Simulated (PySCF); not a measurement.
Precursor series Zr OCH3-H. Gas-phase values, no solvent. One relaxed conformer stands for each flexible species; it need not be the lowest.

These are PySCF with PBE-D3(BJ)/def2-TZVP // BP86-D3(BJ)/def2-SVP values and carry that method's errors. 

```tsv
species	HOMO–LUMO gap (eV)	LUMO (eV)	mean distance from the central atom to its bonded neighbours (Å)
0 of 4 OCH3 replaced by H	5.47	-0.54	1.945
1 of 4 OCH3 replaced by H	5.03	…	1.921
2 of 4 OCH3 replaced by H ([Zr(OCH3)2(H)2])	3.99	-2.10	1.900
3 of 4 OCH3 replaced by H ([Zr(OCH3)(H)3])	3.98	-2.56	1.877
4 of 4 OCH3 replaced by H ([Zr(H)4])	…	…	1.855
```

What belongs in the gaps?


- 1 of 4 OCH3 replaced by H, LUMO (eV): -1.04
- 4 of 4 OCH3 replaced by H ([Zr(H)4]), HOMO–LUMO gap (eV): 3.69
- 4 of 4 OCH3 replaced by H ([Zr(H)4]), LUMO (eV): -3.52
